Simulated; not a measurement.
A set of 12 reactions (ligand exchange), with CCSD(T)/CBS values in kJ/mol:

| reaction | ΔE |
| --- | --- |
| `BC(F)C[SiH3]` + `N[SiH3]` → `[SiH3]N[SiH3]` + `BC(C)F` | -62.1 |
| `[NH2][SnH2][NH2]` + CH₃OH → `C[O][SnH2][NH2]` + NH₃ | -29.0 |
| `CC(O)[SiH3]` + `C[O][Ga]([OH])[Br]` → `C[O][Ga]([Br])[O][SiH3]` + `CCO` | -119.1 |
| `OB(O)F` + `C=CCO` → `C=CCOB(O)O` + H–F | 14.6 |
| `C[SiH2][GeH2][CH3]` + H₂S → `[CH3][GeH2][SH]` + `C[SiH3]` | -34.0 |
| `[CH3][InH][CH2][SiH3]` + `OB(O)[SiH3]` → `OB([SiH3])O[SiH3]` + `[CH3][InH][CH3]` | -85.5 |
| `N[SiH2]O[SiH](N)Cl` + NH₃ → `N[SiH2]N` + `N[SiH](O)Cl` | 66.4 |
| `BC[SiH2]BO` + H₂S → `BC[SiH2]S` + `BO` | -81.3 |
| `O[SiH2]O[SiH](Cl)Cl` + `O[SiH2]S` → `O[SiH2]S[SiH](Cl)Cl` + `O[SiH2]O` | 56.9 |
| `FB([SiH3])C[SiH3]` + `CO[SiH](O)Cl` → `CO[SiH](Cl)O[SiH3]` + `CB(F)[SiH3]` | -93.6 |
| `BCS[SiH2]F` + `[SiH3]P` → `F[SiH2]P[SiH3]` + `BCS` | 42.8 |
| `[BH2][GeH2][CH]=O` + `O[SiH2]F` → `[BH2][GeH2][O][SiH2]F` + `C=O` | -56.6 |

Isolated molecules relaxed with PBE0-D4/def2-TZVP; ΔE leaves out vibrations. CCSD(T)/CBS adds triple-zeta CCSD(T) − MP2 to the extrapolated MP2 energy (def2 sets, frozen cores). This one scheme is used for every species. Functionals use def2-TZVPP. B3LYP here is the variant with VWN-RPA as its local correlation; programs differ in this. def2 core potentials past Kr. For Br, Ga, Ge, In, Sn outer-core shells are correlated without core-valence functions, which leaves a few kJ/mol of doubt a bond. Scalar relativity is left out up to krypton. One conformer a species, not always the lowest.

Task: Give the mean, mean absolute and largest difference (level minus CCSD(T)/CBS, kJ/mol) for: PBE-D4, r2SCAN-D4, B3LYP-D4, ωB97X-V, B2PLYP, B3LYP, HF/def2-TZVPP, MP2/def2-TZVPP, SCS-MP2/def2-TZVPP, HF/def2-QZVPP, MP2/def2-QZVPP, SCS-MP2/def2-QZVPP, HF/CBS(def2), CCSD/CBS(def2). (Estimate.)

Result: Computed: 
```json
{"level": "PBE-D4", "mean": "6.5", "mean absolute": "10.8", "largest": "23.7"}
{"level": "r2SCAN-D4", "mean": "2.5", "mean absolute": "3.5", "largest": "11.8"}
{"level": "B3LYP-D4", "mean": "0.1", "mean absolute": "2.8", "largest": "-7.0"}
{"level": "ωB97X-V", "mean": "0.3", "mean absolute": "2.0", "largest": "6.6"}
{"level": "B2PLYP", "mean": "-0.8", "mean absolute": "4.2", "largest": "8.7"}
{"level": "B3LYP", "mean": "0.4", "mean absolute": "5.4", "largest": "13.2"}
{"level": "HF/def2-TZVPP", "mean": "-8.2", "mean absolute": "18.2", "largest": "31.1"}
{"level": "MP2/def2-TZVPP", "mean": "-1.5", "mean absolute": "2.7", "largest": "-7.7"}
{"level": "SCS-MP2/def2-TZVPP", "mean": "-2.8", "mean absolute": "5.5", "largest": "-10.3"}
{"level": "HF/def2-QZVPP", "mean": "-8.8", "mean absolute": "19.0", "largest": "33.5"}
{"level": "MP2/def2-QZVPP", "mean": "-2.1", "mean absolute": "2.6", "largest": "-9.2"}
{"level": "SCS-MP2/def2-QZVPP", "mean": "-3.5", "mean absolute": "5.2", "largest": "-9.7"}
{"level": "HF/CBS(def2)", "mean": "-8.8", "mean absolute": "19.2", "largest": "33.9"}
{"level": "CCSD/CBS(def2)", "mean": "-1.0", "mean absolute": "2.5", "largest": "5.5"}
```

The largest T1 diagnostic in the set is 0.016, for `[BH2][GeH2][CH]=O` (customary mark 0.02).

CCSD(T)/CBS is a level of theory with its own doubt, and the functionals carry their triple-zeta basis error, so these figures describe this set and don't rank the functionals.

Wall-clock times of runs on species here (2 to 14 atoms): PBE-D4/def2-TZVPP single point (46 runs), 0.2 to 11 s each on 2 to 4 threads, plus one NVIDIA H100 GPU for 7 of the runs; B3LYP-D4/def2-TZVPP single point (46 runs), 0.25 to 17 s each on 2 to 4 threads, plus one NVIDIA H100 GPU for 7 of the runs; wB97X-V/def2-TZVPP single point (46 runs), 0.4 to 21 s each on 2 to 4 threads, plus one NVIDIA H100 GPU for 7 of the runs; CCSD(T)/def2-TZVPP single point (46 runs), 0.25 s to 9.7 min each on 2 to 4 threads, plus one NVIDIA H100 GPU for 12 of the runs; MP2/def2-QZVPP single point (34 runs), 3.2 to 56 s each on 2 to 4 threads, plus one NVIDIA H100 GPU for 9 of the runs; PBE0-D4/def2-TZVP vibrational analysis (34 runs), 1.2 s to 9.2 min each on 2 to 4 threads, plus one NVIDIA H100 GPU for one of the runs. They ran on various AMD EPYC, Arm Neoverse and Intel Xeon processors (where recorded). Some hosts and some GPUs were shared with other jobs. The program was a development build.
